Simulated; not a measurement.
Consider the substitution at a C–S bond: `C[S][Sn][S]C` + `N[SiH]([SiH3])Cl` → `CN[SiH]([SiH3])Cl` + `C[S][Sn][SH]`.

Gas-phase electronic energies from the program, PBE0-D4/def2-TZVP geometries. CCSD(T)/CBS is the MP2 limit (def2-TZVPP, def2-QZVPP) plus CCSD(T) − MP2 in def2-TZVPP, frozen cores. DFT in def2-TZVPP. def2 core potentials past Kr. For Sn outer-core shells are correlated without core-valence functions, which leaves a few kJ/mol of doubt a bond. Each species was taken in one conformer, which may not be the lowest.

Question: Is it downhill or uphill in electronic energy at CCSD(T)/CBS, and by how much? (Estimate.)

Answer: Computed: Nearly level: ΔE = +0.03 eV.

Question: What do these levels give: B2PLYP, PBE, MP2/def2-TZVPP, CCSD(T)/def2-TZVPP, MP2/def2-QZVPP, SCS-MP2/def2-QZVPP? (Best estimate.)

Answer: The calculation gave: B2PLYP 0.01, PBE 0.03, MP2/def2-TZVPP 0.03, CCSD(T)/def2-TZVPP 0.00, MP2/def2-QZVPP 0.05, SCS-MP2/def2-QZVPP 0.02 eV.

Largest T1 diagnostic among the species: 0.016.

In def2-TZVPP, CCSD(T) changes the Hartree–Fock value by +0.09 eV (the triples alone add +0.03 eV) and MP2 changes it by +0.12 eV.

Wall-clock times of runs on species here: PBE0-D4/def2-TZVP vibrational analysis (3 runs), 2.8 to 6.6 min each. They ran on 2 to 4 threads of AMD EPYC 7R13 (where recorded), plus one NVIDIA H100 GPU for one of the runs. Some shared hosts and GPUs; development build.
